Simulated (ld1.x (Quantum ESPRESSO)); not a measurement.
**erbium: excitation energies, all-electron against ultrasoft**

- Element: Er
- Generator: ld1.x (Quantum ESPRESSO) 7.5
- Type: ultrasoft
- Functional: PBEsol
- Relativity: scalar-relativistic
- Frozen core: [Kr]
- Valence charge: 32
- Reference configuration: 4d10 4f12 5s2 5p6 5d0 6s1.5 6p0 (charge +0.5)
- Partial waves: 5s (bound): rcut 2.10, rcutus 2.30 bohr; 6s (bound): rcut 2.10, rcutus 2.30 bohr; 5p (bound): rcut 1.95, rcutus 2.45 bohr; 6p (bound, empty): rcut 1.95, rcutus 2.45 bohr; 4d (bound): rcut 1.00, rcutus 1.15 bohr; 5d (bound, empty): rcut 1.00, rcutus 1.15 bohr; 4f (bound): rcut 1.15, rcutus 1.40 bohr; 4f channel at 0.5 Ry: rcut 1.15, rcutus 1.40 bohr
- Local potential: all-electron potential smoothed inside 1.25 bohr (lloc = -1)
- Core correction: Bessel-smoothed model core inside 0.80 bohr
- Augmentation charge: PSQ, inside the norm-conserving radii

Energies are relative to the spin-unpolarised reference configuration 4d10 4f12 5s2 5p6 5d0 6s1.5 6p0; without spin polarisation the order of configurations can differ from experiment. Not all tests gave a result: 1 of 7 tests not solved or not reliable. Left out of the table: 4d10 4f11 5s2 5p6 5d0 6s0 6p0 (solver errors, printed error -15066 eV).

Its overlap operator is not positive definite in a basis up to 400 Ry (lowest eigenvalue s -0.04, p -0.44), so the file is unfit for use: the generalised eigenproblem breaks down once the basis is large enough, and its test numbers describe a broken file.

```
        valence configuration  charge  ΔE all-electron (eV)  error AE − PS (meV)
4d10 4f12 5s2 5p6 5d0 6s2 6p0       0                -2.547                 +1.2
4d10 4f12 5s2 5p6 5d0 6s1 6p0      +1                 3.849                 -1.7
4d10 4f12 5s2 5p6 5d0 6s0 6p0      +2                15.687                 -7.5
4d10 4f12 5s1 5p6 5d0 6s2 6p0      +1                55.381                 +224
4d10 4f11 5s2 5p6 5d0 6s2 6p0      +1                 7.914                 +763
4d10 4f11 5s2 5p6 5d1 6s2 6p0       0                 2.259                 +487
```

Levels in the configuration 4d10 4f12 5s2 5p6 5d0 6s2 6p0:

| level | all-electron (eV) | pseudo (eV) |
| --- | --- | --- |
| 4d | -165.223 | -165.181 |
| 4f | -3.181 | -3.151 |
| 5s | -51.904 | -51.902 |
| 5p | -26.416 | -26.417 |
| 6s | -3.849 | -3.848 |

The ghost test of this file was not conclusive.

Run time: the calculation behind this took 6.2 s of wall time on one thread (processor not recorded).
